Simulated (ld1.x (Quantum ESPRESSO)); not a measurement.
# Building the RRKJ potential for Ce (Z = 58) (PBEsol, scalar-relativistic).

- Element: cerium (Ce)
- Generator: ld1.x (Quantum ESPRESSO) 7.5
- Type: norm-conserving RRKJ (Kleinman–Bylander form)
- Functional: PBEsol
- Relativity: scalar-relativistic
- Frozen core: [Kr] 4d10 5s2
- Valence charge: 10
- Reference configuration: 4f1 5p6 5d2 6s1 6p0
- Partial waves: 6s (bound): rc 3.50 bohr; 5p (bound): rc 2.90 bohr; 4f (bound): rc 1.70 bohr; 5d (bound): rc 2.85 bohr
- Local potential: the d channel
- Core correction: Bessel-smoothed model core, default radius (core density twice the valence density)
- rho0: 0.001

All-electron outer shells of the reference configuration (PBEsol, scalar-relativistic, ld1.x):

| shell | level (eV) | outermost node (bohr) | outermost maximum (bohr) |
| --- | --- | --- | --- |
| 4d | -108.77 | 0.31 | 0.66 |
| 5s | -39.03 | 0.75 | 1.37 |
| 5p | -21.75 | 0.81 | 1.55 |
| 4f | -3.83 | – | 0.71 |
| 6s | -3.22 | 1.83 | 3.82 |
| 5d | -2.13 | 0.92 | 2.23 |
| 6p | -1.04 | 2.18 | 5.15 |

Question: Does this generation succeed?

Answer: No. ld1.x (Quantum ESPRESSO) 7.5 stopped with "compute_chi: n is too large": the Bessel-function wave could not be built (negative determinant in compute_phi), and the routine for χ then failed on it.

Time and hardware: the run behind this lasted 0.16 s of wall time on one thread (processor not recorded).
